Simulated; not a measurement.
Reactions of `[SiH3][GeH2][SiH3]`.

Program: an electronic-structure code. Geometries: PBE0-D4/def2-TZVP. ΔE: electronic, gas phase. CCSD(T)/CBS adds triple-zeta CCSD(T) − MP2 to the extrapolated MP2 energy (def2 sets, frozen cores). This one scheme is used for every species. Functionals use def2-TZVPP. No spin–orbit coupling; open shells (•) take unrestricted orbitals. For Br, Ge, Se outer-core shells are correlated without core-valence functions, which leaves a few kJ/mol of doubt a bond. Scalar relativity is left out up to krypton. One conformer a species, not always the lowest.

| reaction | PBE-D4 (kJ/mol) |
| --- | --- |
| `[SiH3][GeH2][SiH3]` + `F[SiH3]` → `F[SiH2][GeH2][SiH3]` + SiH₄ | 4 |
| `[SiH3][GeH2][SiH3]` + `C#CO` → `C#C[O][GeH2][SiH3]` + SiH₄ | -6 |
| `[SiH3][GeH2][SiH3]` + `BSC=C` → `BSC(=C)[SiH3]` + `[SiH3][GeH3]` | 29 |
| `[SiH3][GeH2][SiH3]` + `[NH2][AlH][Cl]` → `[SiH3][NH][AlH][Cl]` + `[SiH3][GeH3]` | -13 |
| `[SiH3][GeH2][SiH3]` + `ClB[SeH]` → `[SiH3][Se]BCl` + `[SiH3][GeH3]` | -27 |
| `[SiH3][GeH2][SiH3]` + `N=CO` → `[OH][GeH]([SiH3])[SiH3]` + `C=N` | 6 |
| `[SiH3][GeH2][SiH3]` + `ClBCl` → `[SiH3][GeH2][B](Cl)Cl` + SiH₄ | 24 |
| `[SiH3][GeH2][SiH3]` + `[CH3]`• → `[SiH2][GeH2][SiH3]`• + CH₄ | -91 |
| `[SiH3][GeH2][SiH3]` + `O[SiH](O)Br` → `O[SiH](Br)O[SiH3]` + `[SiH3][GeH3]` | -59 |
| `[SiH3][GeH2][SiH3]` + `BC` → `B[CH2][GeH2][SiH3]` + SiH₄ | 21 |

Problem. Give the CCSD(T)/CBS values in the same order. (An estimate is asked.)

Solution. The program gave: 7, -15, 22, -28, -35, -12, 21, -76, -81, 15 kJ/mol.

Largest T1 diagnostic: 0.014, for `BSC(=C)[SiH3]`.

Wall-clock times of runs on species here (4 to 13 atoms): PBE-D4/def2-TZVPP single point (25 runs), 0.3 to 4.1 s each on 2 to 4 threads, plus one NVIDIA H100 GPU for one of the runs; CCSD(T)/def2-TZVPP single point (25 runs), 0.55 s to 5.3 min each on 2 to 4 threads, plus one NVIDIA H100 GPU for one of the runs. They ran on various AMD EPYC, Arm Neoverse and Intel Xeon processors (where recorded). Some hosts and some GPUs were shared with other jobs. The program was a development build.
